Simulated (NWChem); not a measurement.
System: GaH2OCl2F; SMILES of its parts O.[Cl][Ga]([Cl])[F]

NWChem input:

```
start job
memory heap 200 mb stack 900 mb global 1100 mb
geometry units angstroms noautoz
  Ga    -0.147588    -0.108996     0.160230
  F     -1.436392    -0.249543     1.355975
  Cl     0.584761     1.879467    -0.211098
  Cl     1.106663    -1.806412    -0.138702
  O     -1.610429    -0.131774    -1.299910
  H     -1.632881     0.723262    -1.755908
  H     -2.425466    -0.190298    -0.774111
end
basis spherical
  Ga library def2-svp
  F library def2-svp
  Cl library def2-svp
  O library def2-svp
  H library def2-svp
end
dft
  xc b3lyp
  iterations 150
  mulliken
end
task dft energy
```

Excerpt of the output:

```
             Northwest Computational Chemistry Package (NWChem) 7.3.0
             --------------------------------------------------------

 C1  symmetry detected

                             Geometry "geometry" -> ""
                             -------------------------

 Output coordinates in angstroms (scale by  1.889725989 to convert to a.u.)

  No.       Tag          Charge          X              Y              Z
 ---- ---------------- ---------- -------------- -------------- --------------
    1 Ga                  31.0000    -0.11636407    -0.04212737     0.16190146
    2 F                    9.0000    -1.58435726     0.02499563     1.13712750
    3 Cl                  17.0000     1.03937635     1.76991600     0.06720427
    4 Cl                  17.0000     0.81501653    -1.94356224    -0.08468036
    5 O                    8.0000    -1.29917424     0.30861528    -1.49652283
    6 H                    1.0000    -1.08051724     1.17179340    -1.87945557
    7 H                    1.0000    -2.18426628     0.39225844    -1.10436105

 Effective nuclear repulsion energy (a.u.)     591.1353481343

                                 NWChem DFT Module
                                 -----------------

 Summary of "ao basis" -> "ao basis" (spherical)
 ------------------------------------------------------------------------------
       Tag                 Description            Shells   Functions and Types
 ---------------- ------------------------------  ------  ---------------------
 Ga                         def2-svp                12       32   5s4p3d
 F                          def2-svp                 6       14   3s2p1d
 Cl                         def2-svp                 8       18   4s3p1d
 O                          def2-svp                 6       14   3s2p1d
 H                          def2-svp                 3        5   2s1p

            General Information
            -------------------
          SCF calculation type: DFT
          Wavefunction type:  closed shell.
          No. of atoms     :     7
          No. of electrons :    84
           Alpha electrons :    42
            Beta electrons :    42
          Charge           :     0
          Spin multiplicity:     1
          Use of symmetry is: off; symmetry adaption is: off
          Maximum number of iterations: 150
          AO basis - number of functions:   106
                     number of shells:    46
          Convergence on energy requested:  1.00D-06
          Convergence on density requested:  1.00D-05
          Convergence on gradient requested:  5.00D-04

              XC Information
              --------------
                         B3LYP Method XC Potential
                     Hartree-Fock (Exact) Exchange  0.200
                        Slater Exchange Functional  0.800 local
                    Becke 1988 Exchange Functional  0.720 non-local
              Lee-Yang-Parr Correlation Functional  0.810
                  VWN I RPA Correlation Functional  0.190 local

             Grid Information
             ----------------
          Grid used for XC integration:  medium
          Radial quadrature: Mura-Knowles
          Angular quadrature: Lebedev.
          Tag              B.-S. Rad. Rad. Pts. Rad. Cut. Ang. Pts.
          ---              ---------- --------- --------- ---------
          Ga                  1.30      112           8.0       590
          F                   0.50       49           9.0       434
          Cl                  1.00       88          11.0       590
          O                   0.60       49           9.0       434
          H                   0.35       45          10.0       434
          Grid pruning is: on
          Number of quadrature shells:   476
          Spatial weights used:  Erf1

      Superposition of Atomic Density Guess
      -------------------------------------

 Sum of atomic energies:       -3016.60512271

      Non-variational initial energy
      ------------------------------

 Total energy =   -3017.370956
 1-e energy   =   -5377.580567
 2-e energy   =    1769.074263
 HOMO         =      -0.438392
 LUMO         =      -0.015275

     ---------------------------------------------
      Total Density - Mulliken Population Analysis
     ---------------------------------------------

    Atom       Charge   Shell Charges
 -----------   ------   -------------------------------------------------------
    1 Ga  31    29.56   2.00  2.00  2.00  0.67  0.04  6.00  5.98  0.48  0.25  8.12  1.83  0.21
    2 F    9     9.72   1.99  1.15  0.80  3.56  2.21  0.00
    3 Cl  17    17.48   2.00  1.99  1.23  0.72  5.94  2.17  3.42  0.01
    4 Cl  17    17.45   2.00  1.99  1.23  0.72  5.94  2.16  3.40  0.01
    5 O    8     8.48   1.99  1.08  0.59  2.98  1.84  0.00
    6 H    1     0.65   0.52  0.08  0.06
    7 H    1     0.65   0.52  0.08  0.06

   convergence    iter        energy       DeltaE   RMS-Dens  Diis-err
 ---------------- ----- ----------------- --------- --------- ---------
 d= 0,ls=0.0,diis     1  -3020.9989315875 -3.61D+03  1.65D-02  9.60D-01
 d= 0,ls=0.0,diis     2  -3020.9193046723  7.96D-02  9.16D-03  2.04D+00
 d= 0,ls=0.0,diis     3  -3021.1011835011 -1.82D-01  1.76D-03  7.94D-02
 d= 0,ls=0.0,diis     4  -3021.1061845976 -5.00D-03  7.89D-04  1.10D-02
 d= 0,ls=0.0,diis     5  -3021.1073604888 -1.18D-03  1.42D-04  8.42D-04
  Resetting Diis
 d= 0,ls=0.0,diis     6  -3021.1074298148 -6.93D-05  3.02D-05  5.26D-05
 d= 0,ls=0.0,diis     7  -3021.1074331939 -3.38D-06  1.04D-05  6.83D-07
 d= 0,ls=0.0,diis     8  -3021.1074331494  4.45D-08  5.94D-06  1.17D-06

         Total DFT energy =    -3021.107433149439
      One electron energy =    -5378.517089505956
           Coulomb energy =     1917.868240736128
    Exchange-Corr. energy =     -151.593932513923
 Nuclear repulsion energy =      591.135348134313

 Numeric. integr. density =       84.000000584289

                       DFT Final Molecular Orbital Analysis
                       ------------------------------------

 Vector   40  Occ=2.000000D+00  E=-3.233781D-01
              MO Center=  8.3D-01,  3.9D-01,  4.7D-02, r^2= 4.3D+00
   Bfn.  Coefficient  Atom+Function         Bfn.  Coefficient  Atom+Function
  ----- ------------  ---------------      ----- ------------  ---------------
    57      0.382629  3 Cl px                75      0.309858  4 Cl px
    54      0.291438  3 Cl px                59     -0.242125  3 Cl pz
    72      0.240343  4 Cl px                56     -0.182790  3 Cl pz
    51      0.169333  3 Cl px                58     -0.168695  3 Cl py
    77     -0.159540  4 Cl pz                69      0.139390  4 Cl px

 Vector   41  Occ=2.000000D+00  E=-3.164506D-01
              MO Center=  8.3D-01, -8.7D-01, -4.2D-02, r^2= 3.9D+00
   Bfn.  Coefficient  Atom+Function         Bfn.  Coefficient  Atom+Function
  ----- ------------  ---------------      ----- ------------  ---------------
    77      0.519906  4 Cl pz                74      0.388840  4 Cl pz
    59     -0.334477  3 Cl pz                56     -0.241843  3 Cl pz
    71      0.226232  4 Cl pz                53     -0.141494  3 Cl pz
    75      0.141868  4 Cl px                72      0.106044  4 Cl px
    57     -0.080847  3 Cl px                69      0.061665  4 Cl px

 Vector   42  Occ=2.000000D+00  E=-3.107604D-01
              MO Center=  8.4D-01, -5.5D-01, -1.0D-02, r^2= 4.4D+00
   Bfn.  Coefficient  Atom+Function         Bfn.  Coefficient  Atom+Function
  ----- ------------  ---------------      ----- ------------  ---------------
    75      0.404428  4 Cl px                72      0.302986  4 Cl px
    76      0.288159  4 Cl py                58      0.278964  3 Cl py
    57     -0.261717  3 Cl px                73      0.215833  4 Cl py
    55      0.205533  3 Cl py                54     -0.192590  3 Cl px
    69      0.175768  4 Cl px                70      0.125396  4 Cl py

 Vector   43  Occ=0.000000D+00  E=-3.796579D-02
              MO Center= -4.4D-01,  2.3D-01, -3.6D-01, r^2= 5.2D+00
   Bfn.  Coefficient  Atom+Function         Bfn.  Coefficient  Atom+Function
  ----- ------------  ---------------      ----- ------------  ---------------
    85     -0.589349  5 O  s                  4      0.562960  1 Ga s
     5      0.565664  1 Ga s                 98      0.416425  6 H  s
   103      0.378682  7 H  s                 76     -0.318248  4 Cl py
     3     -0.312898  1 Ga s                 58      0.289861  3 Cl py
    68     -0.213887  4 Cl s                 50     -0.195238  3 Cl s

 Vector   44  Occ=0.000000D+00  E=-2.440831D-03
              MO Center= -5.7D-01,  4.8D-01, -4.6D-01, r^2= 5.7D+00
   Bfn.  Coefficient  Atom+Function         Bfn.  Coefficient  Atom+Function
  ----- ------------  ---------------      ----- ------------  ---------------
    85      0.643489  5 O  s                 98     -0.624126  6 H  s
     4      0.563430  1 Ga s                103     -0.412228  7 H  s
    17      0.316882  1 Ga pz                 3     -0.229762  1 Ga s
    58      0.223429  3 Cl py                76     -0.217789  4 Cl py
     5      0.213045  1 Ga s                 90      0.190503  5 O  py

 Vector   45  Occ=0.000000D+00  E= 5.132489D-02
              MO Center= -1.2D-01,  3.4D-02,  1.5D-02, r^2= 4.8D+00
   Bfn.  Coefficient  Atom+Function         Bfn.  Coefficient  Atom+Function
  ----- ------------  ---------------      ----- ------------  ---------------
    17     -0.782724  1 Ga pz                 4      0.734399  1 Ga s
    14     -0.407176  1 Ga pz               103     -0.396626  7 H  s
    98     -0.346104  6 H  s                  3     -0.230127  1 Ga s
    76     -0.215153  4 Cl py                77      0.214880  4 Cl pz
    89     -0.215489  5 O  px                59      0.204776  3 Cl pz

     ---------------------------------------------
      Total Density - Mulliken Population Analysis
     ---------------------------------------------

[...]
```

Level: B3LYP/def2-SVP. Geometry: optimised at PBE0/def2-SVP.
